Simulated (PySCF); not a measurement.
# Spinor energies of Rn⁸³⁺ (radon, charge +83)

Start: [He] 2s1; 2s1/2 filled at m_j = +1/2. Calculated with PySCF 2.14 in an uncontracted even-tempered set (16 s from 80 bohr⁻², ratio 2.4; 13 p from 100 bohr⁻², ratio 2.4; 5 d from 320 bohr⁻², ratio 2.6; 4 f from 480 bohr⁻², ratio 2.6): generalised Hartree-Fock with the X2C-1e Hamiltonian and a Gaussian nucleus; one run each with spin-orbit coupling (SO) switched off, then screened by Boettger's factors.

```json
{"spinor shell": "1s1/2", "electrons": "2", "ε, spin-free (eV)": "-110604.5", "ε, screened SO (eV)": "-110604.5", "weight of nominal j (screened SO)": "1.000", "rms radius, screened SO (bohr)": "0.0168"}
{"spinor shell": "2s1/2", "electrons": "1", "ε, spin-free (eV)": "-27948.5", "ε, screened SO (eV)": "-27948.5", "weight of nominal j (screened SO)": "1.000", "rms radius, screened SO (bohr)": "0.0654"}
```

```tsv
quantity	spin-free	screened SO
E (hartree)	-9267.21423	-9267.21423
M_J	1/2	1/2
⟨J²⟩	0.750	0.750
⟨L²⟩	0.000	0.000
⟨S²⟩	0.750	0.750
```

Each row is a mean over spinors that exchange with the open shell spreads, by up to 94.730 eV (1s1/2).

Breit and QED terms are absent; they matter most for the inner s and p1/2 levels.

Densities and radii are taken from the X2C orbitals without a picture-change correction, which distorts them close to the nucleus.

Without spin-orbit coupling the j labels of p, d and f shells carry no meaning; the spin-free column gives the mean over the occupied spinors of each nl shell.
